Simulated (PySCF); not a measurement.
Species: C₃H₁₁NSi₂.
Cartesian coordinates in Å at the PBE0-D3(BJ)/def2-SVP level; atoms count from 1:
```
atom  x, y, z in Å
C1     2.2609   -0.2874   -0.1362
N2     1.0695    0.5266   -0.1309
Si3   -0.3066    0.2232    0.8766
C4    -1.8104    1.2116    0.2764
Si5   -2.6496   -0.4618   -0.0901
C6    -1.1241   -1.4470    0.4886
H7     2.7648   -0.2559   -1.1171
H8     1.9919   -1.3406    0.0451
H9     3.0079   -0.0070    0.6322
H10    1.2271    1.4913   -0.4032
H11   -0.0635    0.3835    2.3532
H12   -2.3133    1.8347    1.0306
H13   -1.6250    1.8239   -0.6197
H14   -3.8731   -0.7097    0.7355
H15   -2.9973   -0.6655   -1.5313
H16   -1.2897   -2.1209    1.3420
H17   -0.6285   -2.0119   -0.3163
```

Theory: PySCF 2.14.0, PBE0-D3(BJ)/def2-SVP geometry optimisation, gas phase.

Masses are those of the commonest isotopes; rigid-rotor values at the optimised geometry. The values belong to one conformer with, in the numbering `[CH3:1][NH:2][SiH:3]1[CH2:4][SiH2:5][CH2:6]1`, C1–N2–Si3–C4 -165°.

Q: What are A, B and C (cm⁻¹)?

A: Ia = 105.49, Ib = 366.77, Ic = 408.71 u·Å²; 505379 MHz·u·Å²/I gives 4791, 1378 and 1237 MHz, that is A = 0.15980, B = 0.04596, C = 0.04125 cm⁻¹.

Q: What kind of rotor is it?

A: A near-prolate asymmetric top. Ray's parameter κ = (2B − A − C)/(A − C) = -0.920; −1 is the prolate and +1 the oblate limit.

Q: Is it planar, by Δ = Ic − Ia − Ib?

A: Not planar: Δ = Ic − Ia − Ib = -63.55 u·Å². For a rigid frame Δ = −2 Σ m c², so Σ m c² = 31.78 u·Å² lies off the ab plane: 13.31 from hydrogen and 18.47 from heavier atoms. The atom farthest from that plane is 2.06 Å away.

Q: Give the other two planar moments, Paa and Pbb, and the rms extents of the mass along the axes.

A: Paa = Σ m a² = (Ib + Ic − Ia)/2 = 334.99 and Pbb = Σ m b² = (Ia + Ic − Ib)/2 = 73.72 u·Å². With the mass M = 117.04 u, the rms extents √(P/M) along a, b and c are 1.69, 0.79, 0.52 Å.

Q: Where do the levels up to J = 2 lie, in MHz?

A: Above 0(0,0):
J = 1: 1(0,1) 2614, 1(1,1) 6027, 1(1,0) 6168
J = 2: 2(0,2) 7839, 2(1,2) 11115, 2(1,1) 11539, 2(2,1) 21777, 2(2,0) 21781
Those of J = 1 are B + C, A + C and A + B.

Q: Which lines would a microwave search look for?

A: The dipole components are |μa| = 1.32 D, |μb| = 0.40 D, |μc| = 0.35 D. The squared components, which scale the intensities, stand as 1.00 : 0.09 : 0.07 (a : b : c). Some lines, for components of 0.1 D or more:

```
type  branch         J(Ka,Kc)    MHz  lower level (cm⁻¹)
   a       Q  2(1,1) ← 2(1,2)    424               0.371
   c       Q  4(1,4) ← 4(0,4)   2830               0.870
   b       Q  1(1,0) ← 1(0,1)   3554               0.087
   b       R  5(0,5) ← 4(1,4)  10158               0.964
   a       R  4(1,4) ← 3(1,3)  10167               0.625
   c       Q  2(2,1) ← 2(1,1)  10238               0.385
   a       R  4(2,2) ← 3(2,1)  10497               0.989
   b       R  3(1,3) ← 2(0,2)  10904               0.261
   a       R  5(1,4) ← 4(1,3)  13406               1.011
   c       R  4(1,3) ← 3(0,3)  14658               0.523
   b       R  2(2,1) ← 1(1,0)  15608               0.206
   c       R  2(2,1) ← 1(1,1)  15750               0.201
   c       Q  4(3,2) ← 4(2,2)  17367               1.339
   c       R  3(2,1) ← 2(1,1)  18103               0.385
   c       R  5(2,4) ← 4(1,4)  24227               0.964
   b       Q  5(4,1) ← 5(3,2)  24369               2.355
   c       R  5(3,2) ← 4(2,2)  30455               1.339
   b       R  5(4,1) ← 4(3,2)  37457               1.918
```

Stationary, but not proved a minimum. These are rigid-rotor constants of the computed structure; measured ground-state constants (B0) also hold zero-point vibration. A rigid rotor knows nothing of inversion at nitrogen or internal rotation, which can split or shift real lines. Quadrupole hyperfine structure (14N) is left out.

The PBE0-D3(BJ)/def2-SVP geometry optimisation behind this (17 atoms in its input) took 51 s on one thread (processor not recorded).
